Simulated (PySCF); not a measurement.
## EPR parameters of C2H7N2Si2

Compound: C2H7N2Si2 (doublet state).
Geometry (GFN2-xTB, Å), atoms numbered from 1 in this order:
```xyz
13
C2H7N2Si2 angstrom
C      3.5798    0.5369    0.1276
C      2.5802   -0.0978   -0.0760
Si     1.0329   -1.0568   -0.4115
N     -0.2553    0.0903   -0.3295
Si    -1.8729   -0.0570   -0.9367
N     -2.7696    1.1578   -0.1002
H      4.4571    1.0907    0.3061
H      0.8734   -2.0943    0.6202
H      1.0767   -1.6523   -1.7514
H     -0.0165    1.0081    0.0110
H     -2.2692   -1.4539   -0.7237
H     -2.7030    1.1938    0.9095
H     -3.7181    1.3351   -0.3855
```

The hyperfine couplings belong to this conformer and change with its torsions.

The species is `N[SiH]N[SiH2]C#C` [radical].

Method: PySCF, UKS B3LYP, pcH-1 on C H N Si, non-relativistic, mean-field spin-orbit, GIAO. The structure is a single GFN2-xTB conformer in the gas phase; no vibrational or solvent corrections. Couplings are sensitive to structure, and on GFN2-xTB geometries they can be far from those on DFT ones, by a factor of two or more for some ions and for spin on atoms past the first row. Stability of the SCF solution: not tested.

```
g1, g2, g3                      : 2.00186, 2.00225, 2.00291
g_iso                           : 2.00234
Form of g                       : rhombic: the two nearest values differ by 37 % of g3 − g1
⟨S²⟩                            : 0.7515 (exact 0.7500)
α and β electrons               : 31, 30
HOMO–LUMO gap, α and β orbitals : 4.63, 5.20 eV
Basis functions                 : 240
```

Hyperfine couplings atom by atom, in G; T1 to T3 are the principal values of the dipolar part (MHz turned into gauss with g_iso; 10 G = 1 mT):

| atom | isotope | a_iso | of which spin–orbit | T1 | T2 | T3 | Mulliken spin population |
| --- | --- | --- | --- | --- | --- | --- | --- |
| C1 | 13C | 0.0 | 0.0 | -0.1 | 0.0 | 0.1 | 0.00 |
| C2 | 13C | -0.2 | 0.0 | -0.1 | -0.1 | 0.2 | 0.00 |
| Si3 | 29Si | 1.2 | 0.0 | -0.4 | 0.1 | 0.3 | 0.00 |
| N4 | 14N | 3.2 | 0.0 | -2.0 | -1.9 | 4.0 | 0.08 |
| Si5 | 29Si | -229.3 | 0.3 | -48.9 | 23.6 | 25.3 | 0.78 |
| N6 | 14N | 14.4 | 0.0 | -0.8 | -0.6 | 1.4 | 0.01 |
| H7 | 1H | 0.0 | 0.0 | -0.1 | -0.1 | 0.2 | 0.00 |
| H8 | 1H | 1.1 | 0.0 | -0.5 | -0.3 | 0.8 | 0.00 |
| H9 | 1H | 1.3 | 0.0 | -0.6 | -0.5 | 1.1 | 0.01 |
| H10 | 1H | -3.0 | 0.0 | -2.6 | -0.9 | 3.4 | 0.00 |
| H11 | 1H | 68.9 | 0.0 | -2.5 | -0.2 | 2.7 | 0.09 |
| H12 | 1H | 19.3 | 0.0 | -1.3 | -0.6 | 1.9 | 0.03 |
| H13 | 1H | -1.0 | 0.0 | -2.0 | -1.0 | 2.9 | 0.00 |

Largest spin populations (Mulliken): Si5 (+0.78), H11 (+0.09) and N4 (+0.08). Si5 is the only atom above +0.15. The angles at Si5 add up to 328.5°, so it is pyramidal.

Axes: g1 points within 6° of the Si5–H11 bond.

Under fast tumbling the dipolar parts average out, and these isotropic splittings remain: 1 × 1H (H11, I = 1/2, 2 lines) with 6.89 mT, 1 × 14N (N6, I = 1, 3 lines) with 1.44 mT, 2 × 1H (H12/H13, I = 1/2, 3 lines) with 0.92 mT, 1 × 14N (N4, I = 1, 3 lines) with 0.32 mT, 1 × 1H (H10, I = 1/2, 2 lines) with 0.30 mT and 2 × 1H (H8/H9, I = 1/2, 3 lines) with 0.12 mT.

Class means assume fast exchange of nuclei equivalent by connectivity; if that motion is slow, each nucleus keeps its own coupling. The 1H value of +25.7 MHz is a mean of couplings from -2.7 to 54.2 MHz in this one geometry, not an average over conformers.

The 29Si coupling of Si5 (-642.6 MHz) shows only in satellite lines or after enrichment, since that isotope makes up about 4.7 % of natural silicon.

β density exceeds α density at some nuclei, such as Si3 (-0.0038) and H10 (-0.0019), spin density in bohr⁻³. In a single determinant that takes different orbitals for the two spins, that is spin polarisation.

The PySCF run behind this (13 atoms in its input) needed 28 s on one thread of AMD EPYC 9R45, with a peak memory of 0.8 GiB. The host was shared with other jobs, which can slow a run.
